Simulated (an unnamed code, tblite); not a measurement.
Two members of one family (Series MnX2(chelate) tetrahedral), computed with the unnamed code in the gas phase. HOMO and LUMO are taken over both spins. Binding counts from free atoms in the multiplicity of their measured ground term, without zero-point energy. The spins of the ions were chosen, not always searched. Names give formal oxidation states. A dash marks a value that wasn't run or was left out as unsound. The structures are stationary points that may keep the symmetry of their start. Remarks come from the PBE and PBE0 runs and from stability tests at other levels; not every state was tested. HOMO above LUMO (over both spins in singlets and doublets, within one spin in higher multiplets; at PBE or PBE0), or a gap under 0.15 eV within one spin, warns that the state may not be the lowest or that an electron is smeared out.

First: Mn(dadMe)Br2 (sextet, charge 0, PBE-D4/def2-SVP geometry; oxidised ion quintet).

Cartesian coordinates in Å:
```
Mn 1.153 -0.429 0.930
N 0.812 0.482 -0.964
C 1.823 1.127 -1.775
C -0.458 0.655 -1.210
C -1.417 0.045 -0.303
N -0.974 -0.421 0.832
C -1.855 -1.114 1.748
H 2.448 1.760 -1.111
H 1.393 1.743 -2.593
H 2.496 0.357 -2.206
H -0.813 1.246 -2.078
H -2.486 -0.019 -0.588
H -2.899 -1.182 1.376
H -1.447 -2.134 1.917
H -1.844 -0.600 2.732
Br 2.559 1.213 1.910
Br 1.510 -2.730 1.383
```

```json
{"level": "PBE-D4/def2-SVP", "HOMO (eV)": "-4.86", "LUMO (eV)": "-4.19", "gap (eV)": "0.67", "vertical IE (eV)": "–", "binding per atom (eV)": "4.18"}
{"level": "PBE-D4/def2-TZVP", "HOMO (eV)": "-5.05", "LUMO (eV)": "-4.36", "gap (eV)": "0.69", "vertical IE (eV)": "7.48", "binding per atom (eV)": "–"}
{"level": "r2SCAN-D4/def2-TZVP", "HOMO (eV)": "-5.43", "LUMO (eV)": "-4.38", "gap (eV)": "1.05", "vertical IE (eV)": "7.79", "binding per atom (eV)": "4.00"}
{"level": "PBE0-D4/def2-SVP", "HOMO (eV)": "-6.19", "LUMO (eV)": "-3.68", "gap (eV)": "2.51", "vertical IE (eV)": "–", "binding per atom (eV)": "4.05"}
{"level": "PBE0-D4/def2-TZVP", "HOMO (eV)": "-6.37", "LUMO (eV)": "-3.78", "gap (eV)": "2.60", "vertical IE (eV)": "–", "binding per atom (eV)": "4.00"}
```

Metal–donor distances: 2 × N 2.13 Å, 2 × Br 2.37 Å. Remarks: spin-contaminated (⟨S²⟩ up to 4.61) (quartet), gap within one spin near zero at PBE or PBE0 (+1 quintet), spin-contaminated (⟨S²⟩ up to 6.42) (+1 quintet).

Second: Mn(bpy)Cl2 (sextet, charge 0, PBE-D4/def2-SVP geometry; oxidised ion quintet).

```xyz
23

Mn    1.589   -1.017   -1.666
N     0.639    0.849   -1.132
C     0.993    2.026   -1.685
C     0.562    3.252   -1.174
C    -0.239    3.256   -0.017
C    -0.573    2.038    0.582
C    -0.122    0.838   -0.001
C    -0.402   -0.503    0.549
C    -1.411   -0.768    1.496
C    -1.599   -2.079    1.943
C    -0.793   -3.105    1.416
C     0.172   -2.772    0.463
N     0.382   -1.503    0.060
H     1.668    1.958   -2.553
H     0.858    4.188   -1.668
H    -0.582    4.203    0.424
H    -1.160    2.017    1.511
H    -2.057    0.043    1.861
H    -2.382   -2.306    2.683
H    -0.916   -4.150    1.732
H     0.797   -3.536   -0.029
Cl    3.649   -0.153   -1.900
Cl    0.927   -2.776   -2.895
```

**Question.** Estimate how these quantities change from the first to the second (second minus first).

**Answer.** 
```csv
level,Δ HOMO (eV),Δ LUMO (eV),Δ gap (eV),Δ vertical IE (eV),Δ binding per atom (eV)
PBE-D4/def2-SVP,0.62,0.68,0.05,–,1.03
PBE-D4/def2-TZVP,0.59,0.70,0.11,-0.55,–
r2SCAN-D4/def2-TZVP,0.61,0.74,0.13,-0.52,0.94
PBE0-D4/def2-SVP,0.45,0.74,0.29,–,1.01
PBE0-D4/def2-TZVP,0.37,0.77,0.40,–,0.98
```

Metal–donor distances: 2 × N 2.16 Å, 2 × Cl 2.25 Å. The relaxed doublet lies at 0.50 eV (LDA (SPW92)/def2-TZVP) to 1.95 eV (RPA@PBE/def2-TZVP) from the sextet. Remarks: spin-contaminated (⟨S²⟩ up to 1.49) (doublet), spin-contaminated (⟨S²⟩ up to 4.45) (quartet), spin-contaminated (⟨S²⟩ up to 6.21) (+1 quintet).

Run times: 29 timed runs behind this (inputs of 17 to 23 atoms), on 1 to 4 threads of AMD EPYC 7R13 or Arm Neoverse V2, plus one NVIDIA H100 GPU for 15 of the runs. Of these: PBE-D4/def2-SVP single point in the unnamed code (2 runs), 3.8 to 9.5 s each on 2 to 4 threads, plus one NVIDIA H100 GPU for one of the runs; PBE-D4/def2-TZVP single point in the unnamed code (5 runs), 5.5 to 29 s each on 2 to 4 threads, plus one NVIDIA H100 GPU for 3 of the runs; PBE0-D4/def2-TZVP single point in the unnamed code (3 runs), 7 to 81 s each on 2 to 4 threads, plus one NVIDIA H100 GPU for 2 of the runs; PBE0-D4/def2-SVP single point in the unnamed code (2 runs), 3.5 to 16 s each on 2 to 4 threads, plus one NVIDIA H100 GPU for one of the runs; r2SCAN-D4/def2-TZVP single point in the unnamed code (4 runs), 8.5 to 65 s each on 2 to 4 threads, plus one NVIDIA H100 GPU for 2 of the runs; PBE-D4/def2-SVP relaxation in the unnamed code (2 runs), 65 to 80 s each on 2 to 4 threads, plus one NVIDIA H100 GPU for one of the runs. Each time covers all that its run computed. The hosts and some GPUs were shared with other jobs. The unnamed code was a development build.
